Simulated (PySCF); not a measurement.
## Finite-field polarisability of Fr⁻ (francium, charge -1)

[Rn] 7s2, closed-shell 1S. Computed with PySCF 2.14 in aug-cc-pVDZ-X2C (9s8p6d1f, 70 functions), with the spin-free X2C one-electron Hamiltonian (Gaussian nucleus). Frozen: [Rn]. Energy changes in a uniform field (μhartree):

| axis | F (au) | HF | MP2 | CCSD | CCSD(T) |
| --- | --- | --- | --- | --- | --- |
| x | 0.00028 | -102.668 | -94.515 | -95.706 | -95.706 |
| x | 0.00056 | -413.857 | -382.512 | -387.173 | -387.173 |

(1) Derive α along x at CCSD(T) from the two fields.

(2) And the mean polarisability at each level?

The polarisability of an anion needs two sets of diffuse s and p functions; this basis lacks them, so these values show the method and not the converged property.

A double-zeta set is small for polarisabilities.

Results:

(1) With ΔE = −αF²/2 − γF⁴/24, α = −(16 ΔE(F) − ΔE(2F))/(6F²) = 2432 bohr³.

(2) HF 2612, MP2 2402, CCSD 2432, CCSD(T) 2432 bohr³.
